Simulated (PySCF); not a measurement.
GeFCl2Br, SMILES [F][Ge]([Cl])([Br])[Cl]. Heavy atoms are numbered as in [F:1][Ge:2]([Cl:3])([Cl:4])[Br:5].

Geometry: B3LYP-D3(BJ)/def2-SVP.

These are PySCF with PBE0/pcSseg-1 values and carry that method's errors.

GIAO shieldings, no solvent; atoms alike by connectivity are averaged. δ = σ(ref) − σ: ¹⁹F against CFCl3 (σ = 167.2 ppm); ⁷³Ge against GeH4 (σ = 1658.3 ppm); ³⁵Cl against HCl (σ = 945.9 ppm), references at their B3LYP-D3(BJ)/def2-TZVP geometries, non-relativistic (without spin–orbit terms, shifts of atoms bonded to Cl or Br come out too high).

Problem. Estimate the chemical shifts. (The exact figures need the calculation; the answer reports its results.)

Solution. 
```json
[
 {"nucleus": "¹⁹F", "atoms": "F1", "count": "1", "δ (ppm)": "-71.3"},
 {"nucleus": "⁷³Ge", "atoms": "Ge2", "count": "1", "δ (ppm)": "444.4"},
 {"nucleus": "³⁵Cl", "atoms": "Cl3", "count": "2", "δ (ppm)": "228.7"}
]
```
